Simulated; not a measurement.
Bond length: PBE against B3LYP (VWN5) for 8 species with Si–Si bonds (Å; each level at its own relaxed geometries; where no basis is named, def2-TZVP; DFT functionals carry a dispersion term only where D3 is named).

```
species                                                   quantity    PBE
-------------------------------------------------  ---------------  -----
F2H6Si3 (SMILES F[SiH2][Si@@H](F)[SiH3]), singlet  mean Si–Si bond  2.359
CH8OSi2 (SMILES C[SiH2][SiH2]O), singlet           mean Si–Si bond  2.350
CH6Si2, C1[SiH2][SiH2]1 (C2v), singlet             mean Si–Si bond  2.263
H8O2Si3 (SMILES O[Si@@H]([SiH3])O[SiH3]), singlet  mean Si–Si bond  2.355
H8O3Si3 (SMILES O[SiH2][Si@H](O)O[SiH3]), singlet  mean Si–Si bond  2.358
C2H10OSi2 (SMILES C[SiH2][Si@@H](C)O), singlet     mean Si–Si bond  2.363
CH6F2Si2 (SMILES FC[SiH2][SiH2]F), singlet         mean Si–Si bond  2.355
CH7ClSi2 (SMILES C[SiH2][SiH2]Cl), singlet         mean Si–Si bond  2.352
```

Question: In which direction, and by how much, should these PBE values differ from B3LYP (VWN5)?

Answer: Over these rows PBE lies above B3LYP (VWN5) in 3 and below it in 3. Mean signed difference +0.001 Å (median 0.000), mean absolute 0.002 Å. Range: -0.001 (F2H6Si3 (SMILES F[SiH2][Si@@H](F)[SiH3]), singlet) to +0.005 (CH6Si2, C1[SiH2][SiH2]1 (C2v), singlet); nearest: C2H10OSi2 (SMILES C[SiH2][Si@@H](C)O), singlet; CH6F2Si2 (SMILES FC[SiH2][SiH2]F), singlet.

```
species                                                   quantity    PBE  B3LYP (VWN5)  PBE − B3LYP (VWN5)
-------------------------------------------------  ---------------  -----  ------------  ------------------
F2H6Si3 (SMILES F[SiH2][Si@@H](F)[SiH3]), singlet  mean Si–Si bond  2.359         2.360              -0.001
CH8OSi2 (SMILES C[SiH2][SiH2]O), singlet           mean Si–Si bond  2.350         2.351              -0.001
CH6Si2, C1[SiH2][SiH2]1 (C2v), singlet             mean Si–Si bond  2.263         2.258              +0.005
H8O2Si3 (SMILES O[Si@@H]([SiH3])O[SiH3]), singlet  mean Si–Si bond  2.355         2.353              +0.002
H8O3Si3 (SMILES O[SiH2][Si@H](O)O[SiH3]), singlet  mean Si–Si bond  2.358         2.355              +0.002
C2H10OSi2 (SMILES C[SiH2][Si@@H](C)O), singlet     mean Si–Si bond  2.363         2.364               0.000
CH6F2Si2 (SMILES FC[SiH2][SiH2]F), singlet         mean Si–Si bond  2.355         2.355               0.000
CH7ClSi2 (SMILES C[SiH2][SiH2]Cl), singlet         mean Si–Si bond  2.352         2.353              -0.001
```

B3LYP (VWN5) is itself an approximate functional, so these are differences between two approximations. How the rows were picked: each rests on the lowest structure that B3LYP (VWN5) found for a species, here main-group singlets alone whose bonds of this kind lie within 0.06 Å of each other, and only if it has the bonds drawn (isomer and cluster sets apart). 17 such values of this class stand on points that pass the checks (modes over 15 cm⁻¹, clear bonding, no singlet with degenerate open orbitals and, where defined, T1 under 0.022 for singlets or 0.03 for open shells and <S²> within 0.1 of the pure value); species with a large T1 in CCSD(T) are not taken. For 17 of them PBE reaches like points (same bonds, angles within 12°, torsions within 30°, angle sums at three-coordinate atoms within 8°) that pass too. These 8, one a species, are a random draw from those not tabulated elsewhere. Differences are taken before rounding.
